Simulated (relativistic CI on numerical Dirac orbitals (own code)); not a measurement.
## Slater and spin-orbit integrals, Lv¹⁶⁺

These numbers are calculated, not measured: Dirac-Coulomb-Breit CI, separate exchange-only KLI orbitals for each configuration, QED by a radiative potential, unscaled Slater integrals (own radial code, finite nucleus).

Slater integrals F^k, G^k are unscaled and averaged over j, outside the closed core [Xe] 4f14 5d10; ζ comes from projecting the Hamiltonian with its Breit term on Σ l·s of the shell.

- 5f¹⁴6s²6p⁵6d: ζ(6p) = 401260, F^2(6p,6d) = 96118, G^1(6p,6d) = 107040, G^3(6p,6d) = 69681, ζ(6d) = 27869 cm⁻¹; <r>(6p) = 0.9618, <r^2>(6p) = 1.032, <r>(6d) = 1.149, <r^2>(6d) = 1.467 (bohr units).
- 5f¹⁴6s²6p⁵6f: ζ(6p) = 404370, F^2(6p,6f) = 71672, G^2(6p,6f) = 45561, G^4(6p,6f) = 32676, ζ(6f) = 3650 cm⁻¹; <r>(6p) = 0.9603, <r^2>(6p) = 1.029, <r>(6f) = 1.411, <r^2>(6f) = 2.224 (bohr units).
- 5f¹⁴6s6p⁶6d: G^2(6s,6d) = 59269, ζ(6d) = 27519 cm⁻¹; <r>(6s) = 0.8191, <r^2>(6s) = 0.7445, <r>(6d) = 1.148, <r^2>(6d) = 1.463 (bohr units).

Averages of the first 10 configurations, taken without configuration mixing, which lowers the lowest level and can move excited configurations by several eV; other configurations of the list can lie among them:

```csv
Configuration,Parity,States,Average energy above the lowest level (eV)
5f¹⁴6s²6p⁶,even,1,0.0
5f¹⁴6s²6p⁵6d,odd,60,93.8
5f¹⁴6s²6p⁵6f,even,84,170.6
5f¹⁴6s6p⁶6d,even,20,195.7
5f¹³6s²6p⁶5g,odd,252,205.7
5f¹⁴6s²6p⁵7s,odd,12,127.8
5f¹³6s²6p⁶6d,odd,140,131.8
5f¹⁴6s²6p⁵6g,odd,108,235.2
5f¹⁴6s6p⁶6f,odd,28,273.2
5f¹³6s²6p⁶7s,odd,28,167.2
```

Run time: the run behind this took 3.5 s on one thread of AMD EPYC 7R43 (Zen 3). The host was shared with other jobs.
